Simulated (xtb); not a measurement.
Al₂Br₆, singlet, geometry from GFN2-xTB (such geometries of metal compounds can be far from the true shape); GFN1-xTB (xtb).

Input for xtb:
```
$ xtb mol.xyz --gfn 1 --hess --json

# file mol.xyz
8

Al     1.76634901    -0.01574211    -0.03442948
Al    -1.73190687    -0.00335535    -0.00237179
Br     0.02320804     1.74316267    -0.03587560
Br     2.71911860     0.00299262     1.99039417
Br     2.66412373    -0.04103957    -2.08418245
Br     0.01112647    -1.76187084     0.01362717
Br    -2.64733679     0.03533373     2.03921336
Br    -2.66715611    -0.03558761    -2.03533780
```

Output, abridged:

```
   ID    Z sym.   atoms
    1   13 Al     1, 2
    2   35 Br     3-8

           -------------------------------------------------
          |                Calculation Setup                |
           -------------------------------------------------

           -------------------------------------------------
          |                 G F N 1 - x T B                 |
           -------------------------------------------------

          ...................................................
          :                      SETUP                      :
          :.................................................:
          :  # basis functions                  80          :
          :  # atomic orbitals                  72          :
          :  # shells                           24          :
          :  # electrons                        48          :
          :  # halogen bonds                     0          :
          :  max. iterations                   250          :
          :  Hamiltonian                  GFN1-xTB          :
          :  restarted?                      false          :
          :  GBSA solvation                  false          :
          :  PC potential                    false          :
          :  electronic temp.          300.0000000     K    :
          :  accuracy                    1.0000000          :
          :  -> integral cutoff          0.2500000E+02      :
          :  -> integral neglect         0.1000000E-07      :
          :  -> SCF convergence          0.1000000E-05 Eh   :
          :  -> wf. convergence          0.2000000E-04 e    :
          :  Broyden damping             0.4000000          :
          :  net charge                          0          :
          :  unpaired electrons                  0          :
          ...................................................

 iter      E             dE          RMSdq      gap      omega  full diag
   1    -26.3069006 -0.263069E+02  0.574E+00    3.90       0.0  T
   2    -26.3629058 -0.560052E-01  0.392E+00    4.22       1.0  T
   3    -26.3834062 -0.205004E-01  0.202E+00    4.38       1.0  T
   4    -26.3884428 -0.503659E-02  0.174E-01    4.37       1.0  T
   5    -26.3888299 -0.387179E-03  0.305E-02    4.44       1.2  T
   6    -26.3888416 -0.116520E-04  0.351E-03    4.43      10.1  T
   7    -26.3888417 -0.823624E-07  0.552E-04    4.43      64.1  T
   8    -26.3888417 -0.325878E-08  0.228E-04    4.43     155.0  T
   9    -26.3888417 -0.435570E-09  0.171E-06    4.43   20686.6  T
  10    -26.3888417  0.355271E-14  0.395E-07    4.43   89602.7  T

   *** convergence criteria satisfied after 10 iterations ***

         :::::::::::::::::::::::::::::::::::::::::::::::::::::
         ::                     SUMMARY                     ::
         :::::::::::::::::::::::::::::::::::::::::::::::::::::
         :: total energy             -26.317205412898 Eh    ::
         :: gradient norm              0.049745013330 Eh/a0 ::
         :: HOMO-LUMO gap              4.434768507352 eV    ::
         ::.................................................::
         :: SCC energy               -26.388841673365 Eh    ::
         :: -> electrostatic           0.006077052548 Eh    ::
         :: repulsion energy           0.079949199058 Eh    ::
         :: dispersion energy         -0.008312938592 Eh    ::
         :: halogen bond corr.         0.000000000000 Eh    ::
         :: add. restraining           0.000000000000 Eh    ::
         :: total charge               0.000000000000 e     ::
         :::::::::::::::::::::::::::::::::::::::::::::::::::::

           -------------------------------------------------
          |                Numerical Hessian                |
           -------------------------------------------------
step length          :   0.00500
SCC accuracy         :   0.30000
Hessian scale factor :   1.00000
frozen atoms in %    :   0.00000    0
RMS gradient         :   0.04975 !! INCOMPLETELY OPTIMIZED GEOMETRY !!
estimated CPU  time      0.02 min

writing file <hessian>.

 projected vibrational frequencies (cm⁻¹)
eigval :       -0.00    -0.00     0.00     0.00     0.00     0.00
eigval :      -29.85    27.65    43.87    58.37    64.53    75.36
eigval :       78.65    85.31   111.73   113.97   169.72   211.67
eigval :      216.43   301.62   411.79   433.72   645.53   647.98
           -------------------------------------------------
          |                Property Printout                |
           -------------------------------------------------

    * Orbital Energies and Occupations

         #    Occupation            Energy/Eh            Energy/eV
      -------------------------------------------------------------
         1        2.0000           -0.7379177             -20.0798
       ...           ...                  ...                  ...
        12        2.0000           -0.4787827             -13.0283
        13        2.0000           -0.4753236             -12.9342
        14        2.0000           -0.4738600             -12.8944
        15        2.0000           -0.4684701             -12.7477
        16        2.0000           -0.4613141             -12.5530
        17        2.0000           -0.4566275             -12.4255
        18        2.0000           -0.4565386             -12.4230
        19        2.0000           -0.4510625             -12.2740
        20        2.0000           -0.4500243             -12.2458
        21        2.0000           -0.4481011             -12.1935
        22        2.0000           -0.4471763             -12.1683
        23        2.0000           -0.4460551             -12.1378
        24        2.0000           -0.4443743             -12.0920 (HOMO)
        25                         -0.2813996              -7.6573 (LUMO)
        26                         -0.2795494              -7.6069
        27                         -0.1536965              -4.1823
[...]
           -------------------------------------------------
 projected vibrational frequencies (cm⁻¹)
eigval :       -0.00    -0.00     0.00     0.00     0.00     0.00
eigval :      -29.85    27.65    43.87    58.37    64.53    75.36
eigval :       78.65    85.31   111.73   113.97   169.72   211.67
eigval :      216.43   301.62   411.79   433.72   645.53   647.98
 reduced masses (amu)
   1: 76.00   2: 77.60   3: 75.64   4: 77.19   5: 75.49   6: 76.15   7: 79.87   8: 79.90
   9: 79.57  10: 73.10  11: 74.18  12: 73.50  13: 79.90  14: 57.12  15: 76.74  16: 69.06
Molecule has the following symmetry elements: (i) 3*(C2) 3*(sigma)
It seems to be the D2h point group
  17: 52.73  18: 73.70  19: 75.87  20: 39.14  21: 44.26  22: 42.20  23: 35.70  24: 35.54
 IR intensities (km·mol⁻¹)
   1:  0.00   2:  0.00   3:  0.00   4:  0.00   5:  0.00   6:  0.00   7:  0.19   8:  0.00
   9:  0.00  10: 22.04  11: 25.61  12:  0.00  13:  0.02  14:  0.00  15: 11.85  16:  0.00
  17:  0.00  18: 62.32  19:  0.00  20:237.63  21:362.54  22:  0.01  23:  0.02  24:292.26
 Raman intensities (Ä⁴*amu⁻¹)
   1:  0.00   2:  0.00   3:  0.00   4:  0.00   5:  0.00   6:  0.00   7:  0.00   8:  0.00
   9:  0.00  10:  0.00  11:  0.00  12:  0.00  13:  0.00  14:  0.00  15:  0.00  16:  0.00
  17:  0.00  18:  0.00  19:  0.00  20:  0.00  21:  0.00  22:  0.00  23:  0.00  24:  0.00
 output can be read by thermo (or use thermo option).
 writing <g98.out> molden fake output.
 recommended (thermochemical) frequency scaling factor: 1.0
           -------------------------------------------------
          |             Thermodynamic Functions             |
           -------------------------------------------------

d2h symmetry found (for desy threshold:  0.10E+00) used in thermo

          ...................................................
          :                      SETUP                      :
          :.................................................:
          :  # frequencies                          17      :
          :  # imaginary freq.                       1      :
          :  linear?                             false      :
          :  only rotor calc.                    false      :
          :  symmetry                              d2h      :
          :  rotational number                       4      :
          :  scaling factor                  1.0000000      :
          :  rotor cutoff                   50.0000000 cm⁻¹ :
          :  imag. cutoff                  -20.0000000 cm⁻¹ :
          :.................................................:

    mode    ω/cm⁻¹     T·S(HO)/kcal·mol⁻¹    T·S(FR)/kcal·mol⁻¹   T·S(vib)
   ------------------------------------------------------------------------
       1     27.65    -1.78636 (  8.55%)    -1.23201 ( 91.45%)    -1.27940
       2     43.87    -1.51350 ( 37.21%)    -1.09528 ( 62.79%)    -1.25088
       3     58.37    -1.34507 ( 65.01%)    -1.01065 ( 34.99%)    -1.22805
       4     64.53    -1.28614 ( 73.50%)    -0.98097 ( 26.50%)    -1.20527
       5     75.36    -1.19508 ( 83.77%)    -0.93500 ( 16.23%)    -1.15285
       6     78.65    -1.17005 ( 85.96%)    -0.92235 ( 14.04%)    -1.13527
       7     85.31    -1.12249 ( 89.45%)    -0.89826 ( 10.55%)    -1.09882
       8    111.73    -0.96561 ( 96.14%)    -0.81835 (  3.86%)    -0.95994
       9    113.97    -0.95411 ( 96.43%)    -0.81245 (  3.57%)    -0.94905
      10    169.72    -0.72708 ( 99.25%)    -0.69450 (  0.75%)    -0.72683
      11    211.67    -0.60501 ( 99.69%)    -0.62906 (  0.31%)    -0.60508
      12    216.43    -0.59295 ( 99.72%)    -0.62248 (  0.28%)    -0.59304
   ------------------------------------------------------------------------

   temp. (K)  partition function   enthalpy   heat capacity  entropy
                                   cal/mol     cal/K/mol   cal/K/mol   J/K/mol
 298.15  VIB  0.907E+06             6306.378     26.970     44.795
         ROT  0.271E+07              888.752      2.981     32.421
         INT  0.246E+13             7195.130     29.951     77.216
         TR   0.119E+29             1481.254      4.968     44.688
         TOT                        8676.3839    34.9193   121.9039   510.0457

       T/K    H(0)-H(T)+PV         H(T)/Eh          T*S/Eh         G(T)/Eh
   ------------------------------------------------------------------------
    298.15    0.138267E-01    0.222511E-01    0.579205E-01   -0.356694E-01
   ------------------------------------------------------------------------

         :::::::::::::::::::::::::::::::::::::::::::::::::::::
         ::                  THERMODYNAMIC                  ::
         :::::::::::::::::::::::::::::::::::::::::::::::::::::
         :: total free energy         -26.352874793205 Eh   ::
         ::.................................................::
         :: total energy              -26.317205412899 Eh   ::
         :: zero point energy           0.008424376901 Eh   ::
         :: G(RRHO) w/o ZPVE           -0.044093757208 Eh   ::
         :: G(RRHO) contrib.           -0.035669380307 Eh   ::
         :::::::::::::::::::::::::::::::::::::::::::::::::::::
imag cut-off (cm-1) :    5.00
 found            1  significant imaginary frequency
 writing imag mode distorted coords to xtbhess.xyz
 for further optimization.

           -------------------------------------------------
          | TOTAL ENERGY              -26.317205412899 Eh   |
          | TOTAL ENTHALPY            -26.294954338125 Eh   |
          | TOTAL FREE ENERGY         -26.352874793205 Eh   |
          | GRADIENT NORM               0.049745010891 Eh/α |
          | HOMO-LUMO GAP               4.434768508549 eV   |
           -------------------------------------------------
########################################################################
[WARNING] Runtime exception occurred
-1- hessian_numhess: Hessian on incompletely optimized geometry!
########################################################################

normal termination of xtb
```
